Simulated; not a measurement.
The numbers below are computed, except where a source is named.
All-electron atom: Cm50+ in [Kr] 4d10 (the NIST ground configuration).

Level of theory: Dirac Kohn-Sham, LB94 model potential, spin-unpolarised, spherical densities, finite nucleus; Fermi nuclear charge, rms radius 5.8153 fm (a radial shooting solver on a logarithmic mesh with Libxc functionals).

Energy parts (eV):
kinetic: 1023164.91
electron-nucleus: -1991484.46
Hartree: 173351.88
(The LB94 potential has no energy functional, so no total or exchange-correlation energy is given.)

Orbitals (lengths in bohr, moments of r in powers of bohr; r(90%) holds 90 % of the orbital's charge):
orbital,occ.,eigenvalue (eV),r(90%),<r>
1s1/2,2,-131194.3,0.0238,0.01279
2s1/2,2,-26914.61,0.0839,0.05282
2p1/2,2,-26124.01,0.0723,0.04244
2p3/2,4,-21351.29,0.0866,0.05324
3s1/2,2,-8691.769,0.202,0.1369
3p1/2,2,-8325.918,0.194,0.1281
3p3/2,4,-7197.181,0.219,0.1467
3d3/2,4,-6617.221,0.196,0.1262
3d5/2,6,-6393.331,0.202,0.1317
4s1/2,2,-3818.964,0.401,0.2819
4p1/2,2,-3653.566,0.399,0.2771
4p3/2,4,-3300.820,0.439,0.3071
4d3/2,4,-3041.425,0.431,0.2950
4d5/2,6,-2972.039,0.442,0.3031

The highest occupied level is 4d5/2 at -2972.0 eV. The electron density at the nucleus is 8.671e+06 e/bohr^3.

Time and hardware: the calculation behind this needed 0.13 s of wall time on one thread (processor not recorded).
